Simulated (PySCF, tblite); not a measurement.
Isomers of C6H8F4. Method: GFN2-xTB as coded in tblite; computed harmonic values from a numerical Hessian at the method's own geometry, unscaled. The method is semi-empirical: single wavenumbers can be off by several per cent or more. One conformer each.

Electronic energies: PBE0-D3(BJ)/def2-SVP at its own geometries (PySCF, gas phase).

| SMILES | electronic energy, lowest = 0 (kcal/mol) |
| --- | --- |
| FC/C=C\CCC(F)(F)F | 12.9 |
| C[C@]1(F)C[C@@H](C(F)(F)F)C1 | 0.0 |
| FC[C@@H]1CC[C@H]1C(F)(F)F | 5.6 |
| FC(F)[C@H]1[C@H](F)CC[C@@H]1F | 1.8 |

Task: How do GFN2-xTB zero-point energies change the relative energies?

Result: 
```csv
SMILES,ZPE (kcal/mol),of it from modes above 1550 cm⁻¹,electronic (kcal/mol),"with ZPE, lowest = 0 (kcal/mol)",lowest mode (cm⁻¹),rings
C[C@]1(F)C[C@@H](C(F)(F)F)C1,83.0,34.7,0.0,0.0,43,1
FC(F)[C@H]1[C@H](F)CC[C@@H]1F,84.2,34.1,1.8,3.0,35,1
FC[C@@H]1CC[C@H]1C(F)(F)F,83.6,34.3,5.6,6.2,42,1
FC/C=C\CCC(F)(F)F,82.1,36.8,12.9,12.0,19,0
```

The zero-point energies span 2.1 kcal/mol, from `FC/C=C\CCC(F)(F)F` to `FC(F)[C@H]1[C@H](F)CC[C@@H]1F`. The order is unchanged.

Task: And how do the electronic energies of GFN2-xTB itself compare?

Result: `C[C@]1(F)C[C@@H](C(F)(F)F)C1` 6.8; `FC(F)[C@H]1[C@H](F)CC[C@@H]1F` 0.0; `FC[C@@H]1CC[C@H]1C(F)(F)F` 10.1; `FC/C=C\CCC(F)(F)F` 23.3 kcal/mol, lowest = 0. Against the energies above, taken from the same isomer `C[C@]1(F)C[C@@H](C(F)(F)F)C1`, the largest difference is 8.6 kcal/mol. The two levels were optimised apart and needn't hold the same conformer.

Task: What do entropy and thermal enthalpy add at 298.15 K and 1 bar (rigid rotor, harmonic oscillator, one conformer each)?

Result: 
```json
{"SMILES": "C[C@]1(F)C[C@@H](C(F)(F)F)C1", "point group": "Cs", "symmetry number": "1", "S (cal/(mol K))": "98.6", "H − H(0) (kcal/mol)": "6.78", "ZPE + H − H(0) − TS (kcal/mol)": "60.4"}
{"SMILES": "FC(F)[C@H]1[C@H](F)CC[C@@H]1F", "point group": "C1", "symmetry number": "1", "S (cal/(mol K))": "97.1", "H − H(0) (kcal/mol)": "6.45", "ZPE + H − H(0) − TS (kcal/mol)": "61.7"}
{"SMILES": "FC[C@@H]1CC[C@H]1C(F)(F)F", "point group": "C1", "symmetry number": "1", "S (cal/(mol K))": "99.3", "H − H(0) (kcal/mol)": "6.72", "ZPE + H − H(0) − TS (kcal/mol)": "60.7"}
```

Not tabulated: `FC/C=C\CCC(F)(F)F` (lowest mode only 19 cm⁻¹).

Wall time of the runs with 18 atoms in the input: PBE0-D3(BJ)/def2-SVP geometry optimisation in PySCF (4 runs), 1.7 to 5.5 min each. They ran on one thread of Arm Neoverse N1 or Intel Xeon 6975P-C. The hosts were shared with other jobs.
